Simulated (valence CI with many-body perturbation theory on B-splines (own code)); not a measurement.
Ladder of approximations for Pa⁴¹⁺

Computed by valence CI with perturbative core correlation (CI+MBPT): four valence electrons over a frozen Dirac-Fock core [Kr] 4d10, radial functions for each j: 8 s, 8 p, 9 d, 9 f, 6 g, 3 h, 2 i, with the one-electron correlation potential Σ1, the two-electron term Σ2, the three-electron term Σ3, Breit, model QED; selected CI, second order for the rest, scaled by the run's own slope (own B-spline code, finite nucleus).

The last digits are not significant, and no measured levels were compared; by estimate large intervals hold to a few tenths of a per cent, small ones and those within an open d or f shell to about a per cent. Core correlation moves these levels by up to 8300 cm⁻¹, and in measured spectra 5 to 20 % of such shifts remained as error; rates that hang on mixing are uncertain with them. Only levels of the ground parity were solved; by the run's estimate the other parity begins above the list, which can be wrong where configurations are misplaced.

Each rung adds one term. CI alone is the Dirac-Coulomb CI over the frozen core; QED comes last and gives the full result, which names the levels. Energies are above (4f5/2^4) J=4 on the same rung, in eV.

Levels are named by their leading jj configuration (3d3/2^4 stands for four electrons in 3d with j = 3/2), which in mixed levels can hold well under half, so a name can repeat and another be missing. Letters in brackets count levels of one name in rising energy.

```tsv
Level	CI alone	Σ1	Σ2	Σ3	Breit	QED	Full
(4f5/2^4) J=2	5.733	+0.0010	-0.4362	+0.0998	+0.1856	-0.0033	5.580
(4f5/2^3 4f7/2) J=5 [a]	9.903	+0.1222	+0.2756	+0.0225	-0.4917	+0.0466	9.878
(4f5/2^3 4f7/2) J=4 [a]	13.596	+0.1159	+0.0603	+0.0281	-0.3652	+0.0415	13.477
(4f5/2^3 4f7/2) J=6 [a]	14.501	+0.1434	+0.2356	+0.0055	-0.7844	+0.0524	14.154
(4f5/2^3 4f7/2) J=1 [a]	14.351	+0.1244	-0.0591	+0.1163	-0.2136	+0.0446	14.364
(4f5/2^3 4f7/2) J=7	16.084	+0.1362	+0.1426	-0.0084	-0.9106	+0.0485	15.493
(4f5/2^3 4f7/2) J=3 [a]	16.031	+0.1278	-0.0329	+0.0795	-0.3753	+0.0450	15.875
(4f5/2^3 4f7/2) J=2 [a]	16.462	+0.1275	-0.1835	+0.0823	-0.2946	+0.0446	16.238
(4f5/2^3 4f7/2) J=8	17.099	+0.1322	+0.1086	+0.0142	-1.0609	+0.0464	16.339
(4f5/2^4) J=0	16.782	+0.0292	-0.8300	+0.1018	+0.3354	+0.0018	16.420
(4f5/2^3 4f7/2) J=3 [b]	17.083	+0.1295	-0.2411	+0.1169	-0.2726	+0.0451	16.861
(4f5/2^3 4f7/2) J=2 [b]	18.057	+0.1389	-0.0893	-0.0561	-0.3499	+0.0485	17.750
(4f5/2^3 4f7/2) J=5 [b]	20.338	+0.1467	-0.1581	+0.0459	-0.6035	+0.0499	19.818
(4f5/2^3 4f7/2) J=4 [b]	23.127	+0.1659	-0.3682	+0.1968	-0.5360	+0.0559	22.641
(4f5/2^2 4f7/2^2) J=6 [a]	23.447	+0.2372	+0.4503	-0.0006	-0.9661	+0.0881	23.255
(4f5/2^3 4f7/2) J=1 [b]	25.666	+0.1505	-0.6209	+0.1278	-0.0967	+0.0486	25.276
(4f5/2^2 4f7/2^2) J=7 [a]	25.741	+0.2565	+0.4328	+0.0249	-1.2448	+0.0946	25.305
(4f5/2^3 4f7/2) J=4 [c]	26.694	+0.1765	-0.4156	+0.1268	-0.5298	+0.0592	26.111
(4f5/2^2 4f7/2^2) J=8 [a]	27.271	+0.2592	+0.3814	+0.0470	-1.4303	+0.0949	26.623
(4f5/2^2 4f7/2^2) J=4 [a]	27.748	+0.2493	+0.1963	+0.0255	-0.7910	+0.0902	27.518
(4f5/2^3 4f7/2) J=6 [b]	28.482	+0.1735	-0.4259	+0.1103	-0.7348	+0.0560	27.661
(4f5/2^2 4f7/2^2) J=5 [a]	28.358	+0.2206	-0.1875	+0.0839	-0.7478	+0.0749	27.802
(4f5/2^2 4f7/2^2) J=2 [a]	28.075	+0.2430	-0.0557	+0.1058	-0.5744	+0.0828	27.876
(4f5/2^2 4f7/2^2) J=3 [a]	28.541	+0.2483	+0.0325	+0.1091	-0.6714	+0.0865	28.346
(4f5/2^2 4f7/2^2) J=5 [b]	28.913	+0.2339	+0.0517	+0.0242	-0.8147	+0.0841	28.492
(4f5/2^2 4f7/2^2) J=2 [b]	28.766	+0.2321	+0.0398	+0.0440	-0.5922	+0.0843	28.574
(4f5/2^2 4f7/2^2) J=3 [b]	29.399	+0.2130	-0.2683	+0.1365	-0.5905	+0.0740	28.963
(4f5/2^2 4f7/2^2) J=1	29.623	+0.2579	+0.2173	+0.0092	-0.6857	+0.0924	29.514
(4f5/2^2 4f7/2^2) J=9	31.376	+0.2605	+0.2165	+0.0734	-1.6028	+0.0929	30.417
(4f5/2^2 4f7/2^2) J=8 [b]	31.405	+0.2644	+0.3456	-0.0096	-1.4837	+0.0944	30.616
(4f5/2^2 4f7/2^2) J=2 [c]	31.360	+0.2299	-0.2928	+0.0330	-0.5565	+0.0789	30.853
```

The middle columns are the shifts that each term adds.

Problem. How does the ionisation energy move along the ladder, and which term matters most?

Solution. CI alone 1891.0, + Σ1 1894.8, + Σ2 1905.5, + Σ3 1905.5, + Breit 1904.8, + QED 1905.0 eV. The largest step is Σ2, 10.7 eV. NIST lists 1910 ± 100 eV (theoretical).

The run behind this needed 3.5 min of wall time on one thread of Intel Xeon at 2.3 GHz. The host was shared with other jobs.
